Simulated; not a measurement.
System: HSe, charge 0, doublet. HSe (SMILES [SeH], doublet).
B3LYP-D3(BJ)/def2-TZVP minimum from the program:
```xyz
2

Se     0.0000     0.0000    -0.0421
H      0.0000     0.0000     1.4328
```
Charge 0, spin multiplicity 2.

Property: atomisation energy (electronic, to ground-state atoms), in kJ/mol. Radicals and triplets start from unrestricted determinants; spin-orbit coupling is neglected. Cores are frozen in correlated methods (noble-gas shells, and filled d and f shells in the p block). No relativity. CBS(X,Y): correlation extrapolated as X^-3, Hartree-Fock from the larger set (Q,5: extrapolated as (X+1)exp(-9√X)). A bracket is a step between two methods taken in the basis named. Double hybrids freeze cores in their MP2 part. For partners of very few electrons the exact lower level stands in for a higher one.

CCSD(T)/CBS(cc-pVQZ,cc-pV5Z) + [CCSDT(Q) - CCSD(T)]/cc-pV5Z + [CCSDTQ - CCSDT(Q)]/cc-pVTZ gives 326.3 kJ/mol.

How far off this value is PBE/def2-TZVPD, in which direction, and which of these levels come nearer: B3LYP/def2-TZVPD, PBE0/def2-TZVPD, wB97M-V/def2-TZVPD, B2PLYP/def2-TZVPD, CCSD(T)/CBS(cc-pVQZ,cc-pV5Z)?

PBE gives 329.7 kJ/mol, 3.4 kJ/mol above it. Differences of the others: B3LYP/def2-TZVPD 4.8; PBE0/def2-TZVPD -2.9; wB97M-V/def2-TZVPD 0.4; B2PLYP/def2-TZVPD -5.5; CCSD(T)/CBS(cc-pVQZ,cc-pV5Z) -0.4 kJ/mol. Nearer than PBE: PBE0/def2-TZVPD, wB97M-V/def2-TZVPD, CCSD(T)/CBS(cc-pVQZ,cc-pV5Z).
